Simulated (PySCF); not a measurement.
# Radial density of U+ (uranium, charge +1)

MN15, [Rn] 5f3 7s1 7p1, one real determinant (an excited configuration). All numbers are calculated (PySCF 2.14, scalar relativity by spin-free X2C-1e, in ANO-RCC-VTZP (9s8p6d4f2g1h, 120 functions)).

```csv
r (bohr),4πr²ρ (e/bohr),4πr²(ρα − ρβ)
0.0111,130.1,0.0019
0.0187,116.8,0.0029
0.0315,163.2,0.0082
0.0529,167.2,0.0002
0.0891,151.2,0.0435
0.150,148.8,0.2781
0.252,116.7,0.5439
0.424,73.46,0.0253
0.713,37.17,1.2617
1.20,14.85,2.4611
2.02,5.209,0.8845
3.39,0.9241,0.6912
5.71,0.2376,0.2372
9.60,0.007649,0.0076
```

Densities and radii are taken from the X2C orbitals without a picture-change correction, which distorts them close to the nucleus.

⟨L²⟩ = 34.54 against 56 for a pure K term, so this real determinant mixes terms. Spin-orbit coupling, absent here, splits the open shell strongly.
